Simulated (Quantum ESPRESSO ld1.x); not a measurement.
Results of a calculation; reference values are marked as such.
Md X, 92 electrons, occupied as [Rn] 5f6. Code: ld1.x of Quantum ESPRESSO 7.5. Model: Dirac Kohn-Sham, relativistic LDA (MacDonald-Vosko exchange, VWN5 correlation), spin-unpolarised, spherical densities, point nucleus; open shells fill j = l - 1/2 first.

X-ray form factor f0, the Fourier transform of the density (f0(0) = 92):

| sin(theta)/lambda (1/angstrom) | f0 (electrons) |
|---|---|
| 0.05 | 91.410 |
| 0.1 | 89.698 |
| 0.15 | 87.032 |
| 0.2 | 83.652 |
| 0.25 | 79.826 |
| 0.3 | 75.809 |
| 0.4 | 67.977 |
| 0.5 | 61.109 |
| 0.6 | 55.373 |
| 0.8 | 46.473 |
| 1 | 39.759 |
| 1.25 | 33.325 |
| 1.5 | 28.276 |
| 2 | 20.731 |

Timing: the run behind this needed 0.93 s of wall time on one thread of Intel Xeon at 2.6 GHz. The host was shared with other jobs, which can slow a run.
